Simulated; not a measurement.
Results of a calculation; reference values are marked as such.
Coulomb parameter of the 4f shell of the praseodymium ion Pr2+ in the model configuration [Xe] 4f2 6p1, as a second difference U = [E(n + 1) + E(n - 1) - 2 E(n)] / (1)^2 with all orbitals relaxed. "Bare": the charge of the atom changes with n. "Screened": the 6p shell takes up the change at fixed total charge, which measures U(4f,4f) + U(6p,6p) - 2 U(4f,6p). Level of theory: scalar-relativistic Kohn-Sham, PBE, spin-unpolarised, spherical densities, finite nucleus; Fermi nuclear charge, rms radius 4.8919 fm (a radial shooting solver on a logarithmic mesh with Libxc functionals). Estimate both.

Answer. U(bare) = 16.305 eV, U(screened by 6p) = 7.858 eV, against the Slater integral F0(4f,4f) = 24.833 eV with frozen orbitals.

Cost: 5 timed runs behind this needed 0.12 to 0.13 s of wall time each (median 0.12 s), on one thread (processor not recorded).
